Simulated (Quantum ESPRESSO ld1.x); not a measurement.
The francium ion Fr83+, configuration [He] 2s2. All-electron calculation, non-relativistic Kohn-Sham, LDA (Slater exchange, VWN5 correlation), spin-unpolarised, spherical densities, point nucleus; relativity is left out, which matters for an element this heavy. Program: ld1.x of Quantum ESPRESSO 7.5.

Normalised radial functions P(r) = r R(r), r in bohr:

r	1s	2s
0.001358	1.9485	0.6775
0.001645	2.3026	0.7999
0.001993	2.7068	0.9391
0.002415	3.1616	1.0948
0.002927	3.6643	1.2653
0.003546	4.2072	1.4465
0.004297	4.7758	1.6312
0.005206	5.3471	1.8080
0.006258	5.8663	1.9542
0.007583	6.3359	2.0600
0.009188	6.6790	2.0879
0.01113	6.8369	2.0015
0.01349	6.7540	1.7608
0.01634	6.3910	1.3294
0.0198	5.7404	0.6842
0.024	4.8407	-0.1690
0.02884	3.8276	-1.1357
0.03495	2.7378	-2.1978
0.04234	1.7525	-3.1563
0.05131	0.9807	-3.8226
0.06217	0.4664	-4.0341
0.07533	0.1821	-3.7264
0.09127	0.0560	-2.9861
0.1106	0.0129	-2.0390
0.1329	0.0023	-1.1888
0.1611	0.0002	-0.5468
0.1952	0.0000	-0.1941
0.2365	0.0000	-0.0505

1s: eigenvalue -99933 eV, 0 radial nodes, <r> = 0.0173 bohr, 90 % of the charge inside 0.0308 bohr. 2s: eigenvalue -24318 eV, 1 radial node at r = 0.0232 bohr, <r> = 0.0702 bohr, 90 % of the charge inside 0.107 bohr.

The run behind this took 0.77 s on one thread (processor not recorded).
